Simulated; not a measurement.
All-electron atom: Kr in [Kr].

Method: Dirac Kohn-Sham, PBE, spin-unpolarised, spherical densities, finite nucleus; Fermi nuclear charge, rms radius 4.1884 fm; computed with a radial shooting solver on a logarithmic mesh with Libxc functionals.

Energy parts (Ry):
total: -5580.91167
kinetic: 5731.07174
electron-nucleus: -13484.68736
Hartree: 2365.89800
exchange-correlation: -193.19405

Orbitals (lengths in bohr, moments of r in powers of bohr; r(90%) holds 90 % of the orbital's charge):
1s1/2: occ. 2; eigenvalue (Ry) -1040.238; r(90%) 0.0742; small-component weight 1.71e-02
2s1/2: occ. 2; eigenvalue (Ry) -136.9638; r(90%) 0.284; small-component weight 3.39e-03
2p1/2: occ. 2; eigenvalue (Ry) -123.7717; r(90%) 0.257; small-component weight 3.39e-03
2p3/2: occ. 4; eigenvalue (Ry) -119.8153; r(90%) 0.263; small-component weight 3.30e-03
3s1/2: occ. 2; eigenvalue (Ry) -19.39228; r(90%) 0.789; small-component weight 8.30e-04
3p1/2: occ. 2; eigenvalue (Ry) -14.73417; r(90%) 0.814; small-component weight 7.78e-04
3p3/2: occ. 4; eigenvalue (Ry) -14.15237; r(90%) 0.829; small-component weight 7.55e-04
3d3/2: occ. 4; eigenvalue (Ry) -6.03709; r(90%) 0.907; small-component weight 6.36e-04
3d5/2: occ. 6; eigenvalue (Ry) -5.94137; r(90%) 0.913; small-component weight 6.30e-04
4s1/2: occ. 2; eigenvalue (Ry) -1.69342; r(90%) 2.34; small-component weight 1.30e-04
4p1/2: occ. 2; eigenvalue (Ry) -0.71128; r(90%) 2.95; small-component weight 8.97e-05
4p3/2: occ. 4; eigenvalue (Ry) -0.66452; r(90%) 3.03; small-component weight 8.57e-05

The highest occupied level is 4p3/2 at -9.041 eV. Summed over all electrons, <r^2> = 39.23 bohr^2, which gives a Langevin (diamagnetic) susceptibility term of -31.1 x 10^-6 cm^3/mol.

Time and hardware: the calculation behind this needed 0.11 s on one thread (processor not recorded).
